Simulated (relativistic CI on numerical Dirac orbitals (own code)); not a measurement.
Inner-shell lines of Cd23+

Computed by Dirac-Coulomb-Breit CI, orbitals from a KLI potential per configuration, model QED (radiative potential, 1s self-energy scaled to tabulated hydrogen-like ionisation energies), unscaled Slater integrals (own radial code, finite nucleus).

Configurations in the expansion (outside the closed core 1s2 2p6 3s2 3p6): 2s²3d⁷, 2s3d⁷4p. Levels of other configurations are missing.

The table holds the strongest lines. The upper levels have an inner-shell vacancy. Auger decay, open to those above the ionisation limit, is not computed, and radiative decays to configurations outside the model are missing too. Absolute energies can be off by a few tenths of a per cent, so close lines can change order. LS names give the leading component, which can be well under half, for lower levels too. Brackets number the levels in order of energy.

| E (eV) | Upper | Lower | A (s⁻¹) | gA (s⁻¹) |
| --- | --- | --- | --- | --- |
| 4188.1 | 2s3d⁷4p ⁴G°11/2 [21] | 2s²3d⁷ ⁴F9/2 [1] | 7.52e+12 | 9.02e+13 |
| 4193.0 | 2s3d⁷4p ²I°13/2 [52] | 2s²3d⁷ ²H11/2 [9] | 9.91e+12 | 1.39e+14 |
| 4193.1 | 2s3d⁷4p ⁴H°11/2 [44] | 2s²3d⁷ ²G9/2 [6] | 8.32e+12 | 9.98e+13 |
| 4198.9 | 2s3d⁷4p ⁶F°11/2 [33] | 2s²3d⁷ ⁴F9/2 [1] | 6.01e+12 | 7.21e+13 |
| 4200.9 | 2s3d⁷4p ⁴F°9/2 [36] | 2s²3d⁷ ⁴F9/2 [1] | 1.03e+13 | 1.03e+14 |
| 4201.5 | 2s3d⁷4p ⁴F°7/2 [49] | 2s²3d⁷ ⁴F7/2 [2] | 1.10e+13 | 8.80e+13 |
| 4201.6 | 2s3d⁷4p ⁴G°9/2 [50] | 2s²3d⁷ ⁴F7/2 [2] | 7.84e+12 | 7.84e+13 |
| 4202.3 | 2s3d⁷4p ⁴G°7/2 [60] | 2s²3d⁷ ⁴F5/2 [4] | 1.03e+13 | 8.22e+13 |
| 4203.4 | 2s3d⁷4p ⁴D°7/2 [39] | 2s²3d⁷ ⁴F9/2 [1] | 1.51e+13 | 1.21e+14 |
| 4204.1 | 2s3d⁷4p ⁶G°11/2 [42] | 2s²3d⁷ ⁴F9/2 [1] | 6.32e+12 | 7.59e+13 |
| 4205.1 | 2s3d⁷4p ²H°9/2 [155] | 2s²3d⁷ ²H9/2 [13] | 6.94e+12 | 6.94e+13 |
| 4205.1 | 2s3d⁷4p ⁴G°11/2 [96] | 2s²3d⁷ ²G9/2 [6] | 6.16e+12 | 7.40e+13 |
| 4205.2 | 2s3d⁷4p ²G°9/2 [98] | 2s²3d⁷ ²G9/2 [6] | 1.22e+13 | 1.22e+14 |
| 4205.9 | 2s3d⁷4p ²I°11/2 [121] | 2s²3d⁷ ²H11/2 [9] | 6.35e+12 | 7.62e+13 |
| 4207.2 | 2s3d⁷4p ⁴I°13/2 [131] | 2s²3d⁷ ²H11/2 [9] | 1.08e+13 | 1.51e+14 |
| 4208.4 | 2s3d⁷4p ⁴G°11/2 [174] | 2s²3d⁷ ²H9/2 [13] | 6.21e+12 | 7.45e+13 |
| 4208.9 | 2s3d⁷4p ²D°5/2 [227] | 2s²3d⁷ ²D5/2 [19] | 1.46e+13 | 8.78e+13 |
| 4209.8 | 2s3d⁷4p ²H°11/2 [146] | 2s²3d⁷ ²H11/2 [9] | 1.27e+13 | 1.52e+14 |
| 4212.5 | 2s3d⁷4p ²H°9/2 [195] | 2s²3d⁷ ²H9/2 [13] | 8.34e+12 | 8.34e+13 |
| 4212.9 | 2s3d⁷4p ²G°9/2 [209] | 2s²3d⁷ ²F7/2 [16] | 8.61e+12 | 8.61e+13 |

The calculation behind this took 0.24 s of wall time on one thread (processor not recorded).
